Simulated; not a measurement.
All-electron atom: Tl IV in [Xe] 4f14 5d10. All-electron calculation, scalar-relativistic Kohn-Sham, BLYP, spin-polarised, spherical densities, finite nucleus; Fermi nuclear charge, rms radius 5.4759 fm. Program: a radial shooting solver on a logarithmic mesh with Libxc functionals.

Normalised radial functions P(r) = r R(r), r in bohr:

r,4f
0.001655,0.0000
0.002207,0.0000
0.00292,0.0000
0.003864,0.0000
0.005153,0.0000
0.006818,0.0000
0.009021,0.0001
0.01194,0.0003
0.01592,0.0009
0.02106,0.0024
0.02787,0.0062
0.03688,0.0158
0.04919,0.0395
0.06508,0.0908
0.08611,0.1938
0.1139,0.3785
0.152,0.6728
0.2011,1.0313
0.266,1.3585
0.3548,1.5072
0.4695,1.3760
0.6212,1.0259
0.8219,0.6120
1.096,0.2752
1.45,0.0932
1.919,0.0219
2.539,0.0032
3.387,0.0002
4.481,0.0000

4f: eigenvalue -143.32 eV, 0 radial nodes, <r> = 0.468 bohr, 90 % of the charge inside 0.745 bohr.

Cost: the calculation behind this took 0.26 s of wall time on one thread (processor not recorded).
